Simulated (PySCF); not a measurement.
Al(Me)2(OH)(OH2) (C2H9AlO2), SMILES O.[CH3][Al]([CH3])[OH] (of its parts, which are bonded in the computed structure), neutral, multiplicity 1.

Geometry: B3LYP-D3(BJ)/def2-SVP. The structure was generated by enumeration; whether it is a known compound was not checked. One conformer was computed; it need not be the lowest.

Two levels are set side by side: TDA-PBE/def2-SVPD (PySCF) and TDA-B3LYP/def2-SVPD (PySCF). Vertical, same geometry. The lowest singlet is HOMO→LUMO 99 % with PBE and HOMO→LUMO 99 % with the other functional; states are paired by order. Differences are taken from unrounded values.

```json
[
 {"quantity": "lowest singlet excitation (eV)", "TDA-PBE": "4.82"},
 {"quantity": "lowest triplet excitation (TDA) (eV)", "TDA-PBE": "4.69"},
 {"quantity": "first bright state (f over 0.05) (eV)", "TDA-PBE": "5.94"},
 {"quantity": "its oscillator strength", "TDA-PBE": "0.07"}
]
```

Q: These are the TDA-PBE values. What does TDA-B3LYP give? (Estimate from the structure and the level; the computed values follow.)

A: 
```csv
quantity,TDA-B3LYP,TDA-PBE minus TDA-B3LYP
lowest singlet excitation (eV),5.48,-0.66
lowest triplet excitation (TDA) (eV),5.33,-0.64
first bright state (f over 0.05) (eV),6.66,-0.73
its oscillator strength,0.08,-0.01
```

A lower first singlet is the usual sign of a functional without exact exchange. Differences between two approximate levels are no errors against the true value.

Rough cost on one machine, each run with all the roots and properties that it gave: TDA-B3LYP against TDA-PBE about 2 times.
